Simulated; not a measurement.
Results of a calculation; reference values are marked as such.
Ionisation ladder of protactinium, from Pa22+ to Pa43+. Each ion is in the ground configuration listed by NIST, and IE = E(next ion) - E(this ion). Code: a radial shooting solver on a logarithmic mesh with Libxc functionals. Model: scalar-relativistic Kohn-Sham, BLYP, spin-polarised, spherical densities, finite nucleus; open shells are filled with parallel spins first (spin-orbit coupling, left out, can overturn this in heavy ions); Fermi nuclear charge, rms radius 5.6995 fm.

species           configuration  E (hartree)  IE, Delta-SCF (eV)  -e(HOMO) (eV)     HOMO  <r> HOMO (bohr)  IE, NIST (eV)    kind  error (eV)
Pa22+             [Xe] 4f14 5d1  -27015.7958              542.03         528.23    5d up            0.784            546  theory        -4.0
Pa23+                 [Xe] 4f14  -26995.8768              691.31         676.33       5p            0.708            690  theory        +1.3
Pa24+    [Kr] 4d10 4f14 5s2 5p5  -26970.4717              722.36         707.37  5p down            0.702            720  theory        +2.4
Pa25+    [Kr] 4d10 4f14 5s2 5p4  -26943.9255              753.49         738.46  5p down            0.697            760  theory        -6.5
Pa26+    [Kr] 4d10 4f14 5s2 5p3  -26916.2351              792.19         776.67    5p up            0.692            790  theory        +2.2
Pa27+    [Kr] 4d10 4f14 5s2 5p2  -26887.1228              824.42         808.90    5p up            0.687            880  theory       -55.6
Pa28+    [Kr] 4d10 4f14 5s2 5p1  -26856.8261              856.54         841.13    5p up            0.682            920  theory       -63.5
Pa29+        [Kr] 4d10 4f14 5s2  -26825.3489              1006.3         989.57       5s            0.626           1020  theory       -13.7
Pa30+        [Kr] 4d10 4f14 5s1  -26788.3697              1044.5         1027.5    5s up            0.622           1060  theory       -15.5
Pa31+            [Kr] 4d10 4f14  -26749.9848              1225.4         1195.4       4f            0.346           1150  theory       +75.4
Pa32+            [Kr] 4d10 4f13  -26704.9505              1286.9         1256.4  4f down            0.342           1220  theory       +66.9
Pa33+            [Kr] 4d10 4f12  -26657.6592              1349.3         1318.3  4f down            0.338           1300  theory       +49.3
Pa34+            [Kr] 4d10 4f11  -26608.0735              1412.7         1381.3  4f down            0.334           1370  theory       +42.7
Pa35+            [Kr] 4d10 4f10  -26556.1567              1477.1         1445.2  4f down            0.331           1450  theory       +27.1
Pa36+             [Kr] 4d10 4f9  -26501.8730              1542.5         1510.2  4f down            0.328           1520  theory       +22.5
Pa37+             [Kr] 4d10 4f8  -26445.1873              1608.8         1576.0  4f down            0.324           1600  theory        +8.8
Pa38+             [Kr] 4d10 4f7  -26386.0657              1692.5         1658.8    4f up            0.320           1670  theory       +22.5
Pa39+             [Kr] 4d10 4f6  -26323.8657              1761.8         1727.6    4f up            0.317           1760  theory        +1.8
Pa40+             [Kr] 4d10 4f5  -26259.1218              1832.0         1797.3    4f up            0.314           1830  theory        +2.0
Pa41+             [Kr] 4d10 4f4  -26191.7988              1903.1         1868.0    4f up            0.311           1910  theory        -6.9
Pa42+             [Kr] 4d10 4f3  -26121.8628              1975.1         1939.6    4f up            0.308           1980  theory        -4.9
Pa43+             [Kr] 4d10 4f2  -26049.2802              2048.0         2012.1    4f up            0.305           2060  theory       -12.0

Reference values: NIST Atomic Spectra Database (exp. = measured, semi-emp. = semi-empirical, theory = theoretical value adopted there). The ionisation energy per charge of the ion left behind rises most, in proportion, at Pa23+ ([Xe] 4f14), from 23.566 to 28.804 eV. Open shells are spherical and high-spin; term and fine-structure splittings are not resolved. Spin-orbit splitting is averaged out at the scalar-relativistic level.

Cost: 23 timed runs behind this took 0.2 to 0.26 s of wall time each (median 0.2 s), on one thread (processor not recorded).
